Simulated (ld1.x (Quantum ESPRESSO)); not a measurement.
**Configuration tests for Cm (RRKJ)**

```
Element                 : curium
Generator               : ld1.x (Quantum ESPRESSO) 7.5
Type                    : norm-conserving RRKJ (Kleinman–Bylander form)
Functional              : PBEsol
Relativity              : fully relativistic
Frozen core             : [Xe] 4f14 5d10
Valence charge          : 18
Reference configuration : 5f6.5 6s2 6p6 6d1.5 7s2 7p0
Partial waves           : 6s (bound): rc 1.30 bohr; 6p (bound): rc 2.20 bohr; 6d (bound): rc 3.90 bohr; 5f (bound): rc 1.45 bohr
Local potential         : all-electron potential smoothed inside 3.55 bohr (lloc = -2)
Core correction         : none
rho0                    : 0.005
```

Open shells are filled in proportion to 2j + 1 (rel_dist='average').

Occupied shells without a wave of their own: 7s. They enter only through the test configuration that unscreens the potential.

Energies are relative to the spin-unpolarised reference configuration 5f6.5 6s2 6p6 6d1.5 7s2 7p0; without spin polarisation the order of configurations can differ from experiment. Not all tests gave a result: 2 of 7 tests not solved or not reliable. Left out of the table: 5f7 6s2 6p6 6d1 7s2 7p0 (solver errors, printed error -2493 eV); 5f7 6s2 6p6 6d1 7s0 7p0 (solver errors, printed error -2318 eV).

(1) Give the all-electron excitation energy and the error of the potential for: 5f7 6s2 6p6 6d1 7s1 7p0; 5f7 6s1 6p6 6d1 7s2 7p0; 5f7 6s2 6p6 6d1 7s1 7p1; 5f6 6s2 6p6 6d1 7s2 7p0; 5f7 6s2 6p6 6d1 7s1.5 7p0.

A Bessel basis up to 400 Ry misses an occupied level by 0.05 Ry, so cutoffs and ghosts were not judged. The potential misses its own reference levels by up to 1.4 eV, so it is not fit for use.

## Answers

(1)

```
    valence configuration  charge  ΔE all-electron (eV)  error AE − PS (meV)
  5f7 6s2 6p6 6d1 7s1 7p0      +1                 4.552                +1569
  5f7 6s1 6p6 6d1 7s2 7p0      +1                58.493                  +40
  5f7 6s2 6p6 6d1 7s1 7p1       0                 0.874                +1058
  5f6 6s2 6p6 6d1 7s2 7p0      +1                 9.671                 +1.5
5f7 6s2 6p6 6d1 7s1.5 7p0    +0.5                 0.287                 +650
```

These tests converged, but a pseudo level misses the all-electron one widely, so the file describes the atom poorly there or has found another state: 5f7 6s2 6p6 6d1 7s1 7p0: 7s by 2.0 eV; 5f7 6s1 6p6 6d1 7s2 7p0: 7s by 2.1 eV; 5f7 6s2 6p6 6d1 7s1 7p1: 7s by 1.6 eV; 5f6 6s2 6p6 6d1 7s2 7p0: 7s by 2.1 eV; 5f7 6s2 6p6 6d1 7s1.5 7p0: 7s by 1.6 eV. ld1.x printed “convergence not achieved” for 5 of the counted tests; their residual had stalled under 1e-8, short of the target of 1e-14. The 7s level has no wave, so the channel is fitted at the deeper level alone: the likely source of the large errors.

Time and hardware: the calculation behind this needed 8.5 s (wall time) on one thread (processor not recorded).
